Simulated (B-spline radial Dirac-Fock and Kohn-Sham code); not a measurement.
Md⁶⁸⁺: scattering cross sections and density moments

System: mendelevium as Md⁶⁸⁺ in the configuration [Ar] 3d10 4s2 4p3.

These are calculated numbers from a radial B-spline solver; the model is Dirac-Fock densities.

| Quantity | Value |
| --- | --- |
| Sum of ⟨r⟩ | 3.908 bohr |
| Sum of ⟨r²⟩ | 0.7182 bohr² |
| Sum of ⟨1/r⟩ | 773.81 per bohr |
| Langevin diamagnetic susceptibility | -0.569 × 10⁻⁶ cm³/mol |
| Lamb shielding (α²/3)Σ⟨1/r⟩ | 13740 ppm |

Coherent scattering is the Thomson cross section weighted by f₀², without anomalous dispersion; incoherent scattering is Klein-Nishina weighted by S. The Lamb formula is the non-relativistic shielding expression. Electron correlation is left out. A dash stands where the photon energy is too low for the impulse approximation behind that column.

```csv
hν (keV),coherent (b),incoherent (b),incoherent per electron (b)
10,656.1,–,–
17.4793,550.9,–,–
20,513.8,–,–
30,383.5,4.622,0.140
50,222.3,7.009,0.212
100,84.43,9.738,0.295
200,27.87,10.48,0.318
1000,1.525,6.714,0.203
```

Incoherent scattering overtakes coherent scattering between 200 and 1000 keV.
